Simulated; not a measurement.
The numbers below are computed, except where a source is named.
Species: Bh. Configuration: [Rn] 5f14 6d5 7p2 (not the ground configuration).

Code: a radial shooting solver on a logarithmic mesh with Libxc functionals. Model: Dirac Kohn-Sham, PBE, spin-unpolarised, spherical densities, finite nucleus; open shells fill j = l - 1/2 first; Fermi nuclear charge, rms radius 5.97 fm (estimated from 0.836 A^(1/3) + 0.57 fm).

Energy parts (eV):
total: -1137229.37
kinetic: 1547292.47
electron-nucleus: -3079034.55
Hartree: 411945.09
exchange-correlation: -17432.38

Orbitals (lengths in bohr, moments of r in powers of bohr; <r^-3> diverges for s and p1/2; r(90%) holds 90 % of the orbital's charge):
\begin{tabular}{lrrrrrrr}
orbital & occ. & eigenvalue (eV) & <r^4> & <r^-3> & r(90%) & <r^2> & small-component weight \\ \hline
1s1/2 & 2 & -169248.2 & 8.338e-08 & - & 0.0202 & 0.0001652 & 1.83e-01 \\
2s1/2 & 2 & -33634.29 & 0.00001033 & - & 0.0706 & 0.002367 & 4.47e-02 \\
2p1/2 & 2 & -32694.12 & 5.528e-06 & - & 0.0600 & 0.001554 & 4.52e-02 \\
2p3/2 & 4 & -24303.69 & 0.00001446 & 62090 & 0.0767 & 0.002704 & 3.52e-02 \\
3s1/2 & 2 & -8887.981 & 0.0003693 & - & 0.172 & 0.01551 & 1.56e-02 \\
3p1/2 & 2 & -8435.848 & 0.0003015 & - & 0.164 & 0.01364 & 1.57e-02 \\
3p3/2 & 4 & -6428.726 & 0.0006033 & 16500 & 0.195 & 0.01962 & 1.27e-02 \\
3d3/2 & 4 & -5719.714 & 0.0003669 & 2980 & 0.173 & 0.01443 & 1.26e-02 \\
3d5/2 & 6 & -5357.414 & 0.0004401 & 2063 & 0.181 & 0.01597 & 1.20e-02 \\
4s1/2 & 2 & -2466.079 & 0.007020 & - & 0.357 & 0.07005 & 6.00e-03 \\
4p1/2 & 2 & -2248.773 & 0.006841 & - & 0.355 & 0.06836 & 5.92e-03 \\
4p3/2 & 4 & -1687.737 & 0.01249 & 4727 & 0.412 & 0.09293 & 4.79e-03 \\
4d3/2 & 4 & -1347.854 & 0.01207 & 827.3 & 0.411 & 0.08905 & 4.56e-03 \\
4d5/2 & 6 & -1252.984 & 0.01403 & 553.5 & 0.426 & 0.09623 & 4.32e-03 \\
4f5/2 & 6 & -805.7154 & 0.01203 & 148.0 & 0.412 & 0.08406 & 3.97e-03 \\
4f7/2 & 8 & -778.3695 & 0.01291 & 135.2 & 0.419 & 0.08727 & 3.86e-03 \\
5s1/2 & 2 & -604.9485 & 0.1067 & - & 0.700 & 0.2769 & 2.20e-03 \\
5p1/2 & 2 & -510.7389 & 0.1190 & - & 0.721 & 0.2902 & 2.09e-03 \\
5p3/2 & 4 & -356.5883 & 0.2191 & 1290 & 0.839 & 0.3935 & 1.64e-03 \\
5d3/2 & 4 & -219.1081 & 0.3089 & 199.5 & 0.917 & 0.4568 & 1.40e-03 \\
5d5/2 & 6 & -196.7759 & 0.3652 & 130.5 & 0.956 & 0.4961 & 1.31e-03 \\
6s1/2 & 2 & -98.1508 & 2.207 & - & 1.49 & 1.246 & 5.87e-04 \\
6p1/2 & 2 & -67.0853 & 3.203 & - & 1.64 & 1.479 & 4.95e-04 \\
6p3/2 & 4 & -39.5232 & 7.366 & 212.1 & 2.02 & 2.218 & 3.30e-04 \\
5f5/2 & 6 & -39.3674 & 1.156 & 23.04 & 1.26 & 0.7981 & 8.55e-04 \\
5f7/2 & 8 & -35.2867 & 1.307 & 20.53 & 1.30 & 0.8437 & 8.17e-04 \\
6d3/2 & 4 & -6.9624 & 47.54 & 16.12 & 3.20 & 5.019 & 1.51e-04 \\
6d5/2 & 1 & -5.2707 & 71.42 & 9.399 & 3.53 & 6.041 & 1.26e-04 \\
7p1/2 & 2 & -3.3624 & 436.6 & - & 5.63 & 15.94 & 4.22e-05 \\
7p3/2 & 0 & -1.6509 & 1439 & 11.66 & 7.60 & 28.63 & 2.24e-05 \\
\end{tabular}

The highest occupied level is 7p1/2 at -3.362 eV. The density falls to 0.001 e/bohr^3 at r = 5.05 bohr.

Timing: the calculation behind this took 0.24 s on one thread (processor not recorded).
